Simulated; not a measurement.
Mulliken charges of C2H5ClGa (`[CH2][Ga]([CH3])[Cl]`) radical from PBE/def2-TZVPP (PBE0-D4/def2-TZVP geometry).

```tsv
atom	x (Å)	y (Å)	z (Å)	charge (e)
C1	-1.110	1.351	-0.904	-0.309
Ga2	-0.476	-0.182	0.074	0.433
C3	1.332	-0.752	0.535	-0.385
Cl4	-2.071	-1.471	0.774	-0.298
H5	-0.453	2.105	-1.328	0.117
H6	-2.168	1.527	-1.074	0.122
H7	1.492	-1.776	0.194	0.109
H8	2.090	-0.104	0.092	0.105
H9	1.451	-0.744	1.620	0.107
```

By hand: the dipole of these point charges (1 e Å = 4.8032 D).

Σ q r = (0.461, 0.380, -0.208) e Å, of length 0.633 e Å = 3.04 D.

How does the dipole of the full density compare? (Estimate.)

The program gave: (0.404, 0.338, -0.183) e Å, 2.68 D; the point charges give 1.13 times that, at 0° from its direction.

Point charges leave out the atoms' own dipoles, such as those of lone pairs, and Mulliken's split depends on the basis, so the close match here is no proof of good charges.

Wall times of runs on this molecule (9 atoms): PBE0-D4/def2-TZVPP single point, 2.5 s; PBE0-D4/def2-TZVP relaxation, 16 s; PBE0-D4/def2-TZVP vibrational analysis, 76 s. They ran on 4 threads of Intel Xeon 6975P-C. The hosts were shared, and the program was a development build.
